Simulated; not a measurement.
Ra2+, 86 electrons, occupied as [Xe] 4f14 5d10 6p6 7p2 (not the ground configuration). Calculated with a radial shooting solver on a logarithmic mesh with Libxc functionals: scalar-relativistic Kohn-Sham, LDA (Slater exchange, Perdew-Wang correlation), spin-polarised, spherical densities, point nucleus; open shells are filled with parallel spins first (spin-orbit coupling, left out, can overturn this in heavy ions).

Unscreened Slater integrals over Kohn-Sham orbitals (eV). They are taken over the spin-up orbitals. Empty in this configuration: 6s.

| integral | value |
|---|---|
| F0(7p,7p) | 5.6668 |
| F2(7p,7p) | 3.1578 |
| F0(7p,6p) | 6.9650 |
| F2(7p,6p) | 2.0845 |
| G0(7p,6p) | 0.38255 |
| G2(7p,6p) | 0.54793 |
| F0(7p,5d) | 7.4212 |
| F2(7p,5d) | 1.1231 |
| G1(7p,5d) | 0.25563 |
| G3(7p,5d) | 0.26156 |
| F0(7p,5p) | 7.4964 |
| F2(7p,5p) | 0.93278 |
| G0(7p,5p) | 0.13755 |
| G2(7p,5p) | 0.19827 |
| F0(7p,6s) | 7.1262 |
| G1(7p,6s) | 0.69964 |
| F0(6p,6p) | 12.627 |
| F2(6p,6p) | 6.9379 |
| F0(6p,5d) | 15.299 |
| F2(6p,5d) | 5.2713 |
| G1(6p,5d) | 1.6999 |
| G3(6p,5d) | 1.5949 |
| F0(6p,5p) | 15.685 |
| F2(6p,5p) | 4.4581 |
| G0(6p,5p) | 0.78924 |
| G2(6p,5p) | 1.0878 |
| F0(6p,6s) | 13.669 |
| G1(6p,6s) | 8.6429 |
| F0(5d,5d) | 24.766 |
| F2(5d,5d) | 13.134 |
| F4(5d,5d) | 8.9111 |
| F0(5d,5p) | 26.827 |
| F2(5d,5p) | 13.948 |
| G1(5d,5p) | 17.305 |
| G3(5d,5p) | 10.884 |
| F0(5d,6s) | 17.768 |
| G2(5d,6s) | 3.3119 |
| F0(5p,5p) | 29.651 |
| F2(5p,5p) | 16.011 |
| F0(5p,6s) | 18.352 |
| G1(5p,6s) | 1.6243 |
| F0(6s,6s) | 15.168 |

Derived for the open shells (J is the average intra-shell exchange parameter used in DFT+U). 7p: J = F2/5 = 0.6316 eV.

Timing: the run behind this took 0.43 s (wall time) on one thread (processor not recorded).
